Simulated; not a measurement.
Values are calculated unless marked as measured or tabulated.
Species: Li+. Configuration: [He]. Code: a radial shooting solver on a logarithmic mesh with Libxc functionals. Model: non-relativistic Kohn-Sham, PW91, spin-polarised, spherical densities, point nucleus.

X-ray form factor f0, the Fourier transform of the density (f0(0) = 2):

sin(theta)/lambda (1/angstrom),f0 (electrons)
0.05,1.983
0.1,1.934
0.15,1.857
0.2,1.756
0.25,1.640
0.3,1.514
0.4,1.256
0.5,1.016
0.6,0.809
0.8,0.505
1,0.318
1.25,0.183
1.5,0.110
2,0.045

The run behind this needed 0.04 s (wall time) on one thread (processor not recorded).
